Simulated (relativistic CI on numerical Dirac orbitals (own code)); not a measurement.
Computed by Dirac-Coulomb-Breit CI, separate exchange-only KLI orbitals for each configuration, QED by a radiative potential, unscaled Slater integrals (own radial code, finite nucleus).

The strongest absorption lines from the ground level of an ion, among the configurations computed and to levels below about 213 eV (vacuum wavelength in Å, gf): 58.194 (1.3), 71.290 (0.93), 73.880 (0.86), 74.560 (0.38), 74.950 (0.36), 75.812 (0.26), 76.837 (0.29), 79.446 (0.15).

**Question.** Which ion is it?
A. Fm27+
B. Lr28+
C. Lr30+
D. Mt36+

**Answer.** C. Lr30+ has 73 electrons and the ground level 5s2 5p6 5d5 2D_5/2; the strongest line goes to 5s2 5p6 5d4 5f 4H°_7/2. The pattern of lines fixes the number of electrons, and along that sequence the line energies rise steadily with the charge (about as its square where n changes within one kind of shell, about linearly where n is kept but much faster in heavy ions where fine structure, which grows about as Z⁴, sets the gap, and irregularly where shells cross), which fixes Z. Configurations outside the model, such as inner-shell arrays, can give stronger lines. At this charge energies of transitions that change n are usually good to better than 1 %, and those within a shell (Δn = 0) to a few per cent. Terms inside the open d or f shell come out 10 to 20 % too wide with unscaled integrals.

LS names give the leading component of a level, which can be under half, so a name can repeat, a term be missing and a line seem to break the LS rules.

Run time: the calculation behind this took 1.7 s on one thread of Intel Xeon Platinum 8375C (Ice Lake). The host was shared, so the time is rough.
